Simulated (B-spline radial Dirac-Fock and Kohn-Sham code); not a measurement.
## X-ray scattering factor of Po³⁵⁺

System: polonium as Po³⁵⁺, configuration [Kr] 4d10 4f3.

Input file task.json (cfg lists n, l and occupation; rrms is the nuclear radius in fm):

```json
{"items": [{
  "Z": 84,
  "q": 35,
  "cfg": [[1, 0, 2], [2, 0, 2], [2, 1, 6], [3, 0, 2], [3, 1, 6], [3, 2, 10], [4, 0, 2], [4, 1, 6], [4, 2, 10], [4, 3, 3]],
  "A": 209,
  "rrms": 5.5628,
  "do": ["scatter"],
  "s": [0.0, 0.05, 0.1, 0.15, 0.2, 0.25, 0.3, 0.35, 0.4, 0.45, 0.5, 0.6, 0.7, 0.8, 0.9, 1.0, 1.1, 1.2, 1.4, 1.6, 1.8, 2.0, 2.5, 3.0, 3.5, 4.0, 5.0, 6.0],
  "pz": [0, 0.1, 0.2, 0.3, 0.4, 0.5, 0.6, 0.8, 1.0, 1.2, 1.4, 1.6, 1.8, 2.0, 2.5, 3.0, 4.0, 5.0, 7.0, 10.0, 15.0, 20.0, 30.0, 40.0, 60.0, 100.0],
  "hv_scatter": [1000, 2000, 5000, 10000, 20000, 200000, 500000, 1000000]
}]}
```

Launch: `python xray_run.py task.json out`

Level of theory: Dirac-Fock orbitals of the configuration average with a finite nucleus; a radial B-spline solver. f₀ is the Fourier transform of the spherical electron density, S the Waller-Hartree incoherent function, and s = sin θ/λ.

```
s (Å⁻¹)      f₀       S
      0  49.000   0.000
   0.05  48.930   0.054
    0.1  48.720   0.216
   0.15  48.374   0.483
    0.2  47.896   0.849
   0.25  47.292   1.307
    0.3  46.569   1.848
   0.35  45.738   2.464
    0.4  44.808   3.143
   0.45  43.790   3.876
    0.5  42.697   4.651
    0.6  40.331   6.288
    0.7  37.812   7.983
    0.8  35.234   9.679
    0.9  32.684  11.338
      1  30.233  12.937
    1.1  27.937  14.468
    1.2  25.834  15.930
    1.4  22.275  18.659
    1.6  19.560  21.157
    1.8  17.548  23.436
      2  16.039  25.495
    2.5  13.337  29.694
      3  11.066  32.785
    3.5   9.012  35.152
      4   7.371  37.052
      5   5.446  39.953
      6   4.558  42.052
```

f₀ starts at the number of electrons, 49, and has fallen to half at s ≈ 1.27 Å⁻¹. The sum of ⟨r²⟩ over the electrons is 3.812 bohr².

Values without a named source are computed, but for edge energies of neutral atoms, which are taken from tables.
